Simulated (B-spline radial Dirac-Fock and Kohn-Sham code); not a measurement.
Scattering functions of Eu⁺

System: the Eu⁺ ion in the configuration [Xe] 4f6 6s2 (not the ground configuration).

These are calculated numbers from a B-spline atomic structure program; the model is configuration-average Dirac-Fock orbitals. f₀ is the Fourier transform of the spherical electron density, S the Waller-Hartree incoherent function, and s = sin θ/λ.

```csv
s (Å⁻¹),f₀,S
0,62.000,0.000
0.05,60.830,1.545
0.1,58.046,4.276
0.15,54.768,6.830
0.2,51.454,9.316
0.25,48.181,11.676
0.3,45.016,13.902
0.35,42.052,16.013
0.4,39.343,17.974
0.45,36.897,19.752
0.5,34.688,21.355
0.6,30.840,24.177
0.7,27.581,26.700
0.8,24.813,29.034
0.9,22.498,31.211
1,20.599,33.246
1.1,19.058,35.145
1.2,17.802,36.900
1.4,15.845,39.938
1.6,14.247,42.373
1.8,12.769,44.333
2,11.356,45.960
2.5,8.356,49.146
3,6.435,51.540
3.5,5.378,53.399
4,4.750,54.870
5,3.813,57.006
6,2.966,58.399
```

f₀ starts at the number of electrons, 62, and has fallen to half at s ≈ 0.60 Å⁻¹. The sum of ⟨r²⟩ over the electrons is 67.84 bohr².
